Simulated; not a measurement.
Md4+, configuration [Rn] 5f11.

Method: scalar-relativistic Kohn-Sham, BLYP, spin-polarised, spherical densities, finite nucleus; open shells are filled with parallel spins first (spin-orbit coupling, left out, can overturn this in heavy ions); Fermi nuclear charge, rms radius 5.89 fm (estimated from 0.836 A^(1/3) + 0.57 fm); computed with a radial shooting solver on a logarithmic mesh with Libxc functionals.

Energy parts (hartree):
| part | energy |
|---|---|
| total | -35606.4987 |
| kinetic | 43750.2025 |
| electron-nucleus | -91700.8562 |
| Hartree | 12904.6827 |
| exchange-correlation | -560.5276 |

Orbitals (lengths in bohr, moments of r in powers of bohr; <r^-3> diverges for s and p1/2; r(90%) holds 90 % of the orbital's charge):
orbital  occ.  eigenvalue (hartree)  <r^-3>   <1/r>      <r^2>  r(90%)
1s up       1             -5375.329       -   146.7  0.0001987  0.0221
1s down     1             -5375.329       -   146.7  0.0001987  0.0221
2s up       1             -1044.481       -   34.66   0.002931  0.0777
2s down     1             -1044.480       -   34.66   0.002930  0.0777
2p up       3             -836.0274   71470   27.27   0.002774  0.0779
2p down     3             -836.0267   71470   27.27   0.002774  0.0779
3s up       1             -272.6457       -   12.64    0.01883   0.189
3s down     1             -272.6279       -   12.64    0.01883   0.189
3p up       3             -215.9831   17990   10.60    0.02105   0.202
3p down     3             -215.9640   18000   10.60    0.02105   0.202
3d up       5             -173.7211    1817   9.713    0.01770   0.190
3d down     5             -173.7059    1817   9.713    0.01770   0.190
4s up       1             -74.34797       -   5.543    0.08519   0.393
4s down     1             -74.33658       -   5.542    0.08520   0.393
4p up       3             -55.91106    4969   4.740     0.1023   0.433
4p down     3             -55.90167    4968   4.740     0.1023   0.433
4d up       5             -39.80945   465.6   4.273     0.1106   0.457
4d down     5             -39.79887   465.6   4.273     0.1105   0.457
4f up       7             -23.63329   107.7   3.933     0.1040   0.459
4f down     7             -23.61633   107.7   3.933     0.1040   0.459
5s up       1             -18.53546       -   2.573     0.3453   0.783
5s down     1             -18.48310       -   2.576     0.3447   0.782
5p up       3             -12.59825    1297   2.179     0.4471   0.896
5p down     3             -12.53242    1302   2.183     0.4463   0.895
5d up       5              -7.04607   102.9   1.837     0.5982    1.05
5d down     5              -6.97201   103.2   1.839     0.5977    1.05
5f up       7              -1.96328   13.67   1.321      1.179    1.55
5f down     4              -1.89336   13.54   1.313      1.203    1.57
6s up       1              -3.98071       -   1.113      1.600    1.70
6s down     1              -3.92236       -   1.107      1.613    1.70
6p up       3              -2.53277   218.4  0.8736      2.457    2.12
6p down     3              -2.49260   213.5  0.8662      2.492    2.14

The highest occupied level is 5f down at -51.521 eV. Summed over all electrons, <r^2> = 44.19 bohr^2, which gives a Langevin (diamagnetic) susceptibility term of -35 x 10^-6 cm^3/mol. The electron density at the nucleus is 1.497e+07 e/bohr^3 (large components only). The density falls to 0.001 e/bohr^3 at r = 3.14 bohr.

Time and hardware: the run behind this took 0.37 s of wall time on one thread (processor not recorded).
